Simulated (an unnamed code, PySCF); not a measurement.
Species: NH4 (charge 0, doublet). SMILES: N.[H]
Coordinates optimised at B3LYP-D3(BJ)/def2-TZVP (unnamed code):
```xyz
5

N      0.1718     0.2172     0.1794
H     -0.2917    -0.4540     0.7796
H     -0.5334     0.6893    -0.3733
H      0.7830    -0.2884    -0.4502
H     -1.1605    -1.4673    -1.2118
```
Charge 0, spin multiplicity 2.

Quantity: atomisation energy (electronic, to ground-state atoms), in kcal/mol. Cores are frozen in the correlated levels unless marked. Open shells are spin-unrestricted. Spin-orbit coupling is left out. Non-relativistic unless marked X2C. The coupled-cluster limit lacks core correlation, which all-electron functionals hold. CBS marks a two-point X^-3 extrapolation of the correlation energy; Hartree-Fock from the larger set.

```
level                                        program  atomisation energy (kcal/mol)
------------------------------------  --------------  -----------------------------
BLYP-D4/def2-TZVPD                   unnamed + dftd4                            ___
M06-L-D4/def2-TZVPD                    PySCF + dftd4                          284.9
B3LYP-D3(BJ)/def2-TZVPD              unnamed + dftd3                          301.0
PBE0-D3(BJ)/def2-TZVP                unnamed + dftd3                          292.7
CAM-B3LYP/def2-TZVPD                         unnamed                          299.9
B2GP-PLYP-D4/def2-TZVPD              unnamed + dftd4                            ___
CCSD/6-31G                                   unnamed                            ___
CCSD/cc-pVDZ                                 unnamed                            ___
CCSD/def2-TZVPPD                             unnamed                          285.7
CCSD/def2-QZVPP                              unnamed                          289.7
X2C-CCSD(T)/cc-pVTZ-DK                       unnamed                          287.2
CCSD(T)/CBS(def2-TZVPPD,def2-QZVPPD)         unnamed                          296.9
```

**Question.** What belongs in the gaps?

**Answer.** 
- BLYP-D4/def2-TZVPD, atomisation energy (kcal/mol): 302.4
- B2GP-PLYP-D4/def2-TZVPD, atomisation energy (kcal/mol): 290.9
- CCSD/6-31G, atomisation energy (kcal/mol): 235.6
- CCSD/cc-pVDZ, atomisation energy (kcal/mol): 264.2
